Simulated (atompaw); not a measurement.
## Building the PAW (atompaw) potential for cerium (Ce) (LDA (PW92), scalar-relativistic).

cerium, PAW, made with atompaw 4.2.0.5 (LDA (PW92), scalar-relativistic). Core [Kr] 4d10, reference 4f1 5s2 5p6 5d1 6s2 6p0. Waves: 5s (bound): rc 2.10 bohr; 6s (bound): rc 3.00 bohr; 5p (bound): rc 2.50 bohr; 6p (bound, empty): rc 3.00 bohr; 5d (bound): rc 3.00 bohr; 5d channel at 0.1 Ry: rc 3.00 bohr; 4f (bound): rc 1.55 bohr; 4f channel at 0.05 Ry: rc 1.55 bohr. Local part: troulliermartins scheme with l = 4 at 0 Ry, radius 2.85 bohr. Core correction: smooth core density matched at 2.20 bohr. Augmentation charge: sinc compensation charge, radius 2.60 bohr; PAW radius 3.00 bohr; waves and projectors: custom rrkj gramschmidtortho.

(1) Estimate the cutoffs (Ry, on a coarse ladder) from which the occupation-weighted sum of valence levels, in a spherical-Bessel basis at the reference potential, stays within 10 and 1 mRy of its value at 400 Ry.

(2) Does the potential have ghost states?

(3) Is the overlap operator S = 1 + Σ q|β⟩⟨β| positive definite (Bessel basis up to 400 Ry)?

(4) Which valence shell sets the plane-wave cutoff?

Results:

(1) 50 Ry and 80 Ry.

(2) No extra level below or beside the all-electron valence levels (s, p, d, f tested). The logarithmic derivative shows an extra or strongly shifted pseudo pole above the reference energy (s near 0.69 Ry).

(3) Barely: its lowest eigenvalue is 0.000 (p channel).

(4) 4f: its level needs 80 Ry to come within 1 mRy, against 12 Ry for 6s.

Cost: the atompaw run behind this took 9 s of wall time on one thread (processor not recorded).
